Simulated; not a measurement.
Geometry (Å), basis def2-TZVPD:
```xyz
3

Al     1.02648     0.33286     0.30981
I     -0.27462     1.66521    -1.37820
I      0.02284    -1.74686     1.30221
```

Output of a run of the program:

```
WARN dft: RAYON_NUM_THREADS=1 ignored (pool sized by the plan → 1); use --threads N
Functional definition: PBE-QIDH
integrals: 0.25 GiB planned
1330 factors; integrals over basis functions are off by at most 6.2e-4 eV
mean field: 1.27 GiB planned
mean field evaluation 1: about -22777.1711 eV, gradient 8.3e0 eV
mean field evaluation 2: about -22777.2666 eV, gradient 8.6e0 eV
mean field evaluation 4: about -22778.1059 eV, gradient 1.8e0 eV
mean field evaluation 8: about -22778.1637 eV, gradient 3.0e-1 eV
mean field evaluation 16: about -22778.1663 eV, gradient 2.2e-3 eV
mean field -22778.16634041 eV, -837.0821734145 hartree, gradient 7.2e-6 eV, S^2 0.757186; 0 other end points of the search recorded, 0 dependent functions left out
23 core orbitals not correlated
reference -22778.16635240 eV, -837.0821738549 hartree; 9, 8 occupied and 129, 130 virtual orbitals, 1330 factors
second order -9.96934669 eV of doubles, -0.00000000 eV of singles
Total energy: -22781.48946796 eV, -837.2042960993 hartree
```

Q: Write an input that produces this run.

A: This is not unique; one that fits is 
Input:
```yaml
crystal:
  periodic: [false, false, false]
  atoms:
    - {symbol: Al, position_ang: [1.02648321, 0.33286195, 0.30980769]}
    - {symbol: I, position_ang: [-0.27461804, 1.66521205, -1.37820297]}
    - {symbol: I, position_ang: [0.02283913, -1.74685743, 1.30221241]}
basis:
  gaussian:
    orbitals: def2-TZVPD
hamiltonian:
  xc: {name: PBE-QIDH}
magnetization: {spin_polarized: true, initial_magnetization: 1}
correlation: {electrons: outside_noble_gas}
```
